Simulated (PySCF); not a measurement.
Gas-phase reaction: 4 Si(OH)3OCH3 → 4 Si(OH)4 + C4H8 (1-butene)

Method: PySCF energies plus ideal-gas RRHO corrections (1 bar). † marks an energy on the PBE0/def2-TZVP geometry and frequencies; other levels use their own. All species are closed-shell singlets. Si(OH)3OCH3: computed as isolated molecules; such fragments, hydroxides, amides, oligomers or adducts are transient or little studied in the gas.

PBE0/def2-SVP† gives ΔH°(298 K) = -86 kJ.

Task: What do PBE/def2-SVP, BLYP/def2-TZVP†, ωB97M-V/def2-TZVP† give?

Result: PBE/def2-SVP: -80 kJ; BLYP/def2-TZVP†: -131 kJ; ωB97M-V/def2-TZVP†: -120 kJ. For scale, ΔH°(298 K) is -86 kJ at this level, -120 kJ at ωB97M-V/def2-TZVP†, and runs from -154 to 19 kJ over the 18 levels computed.
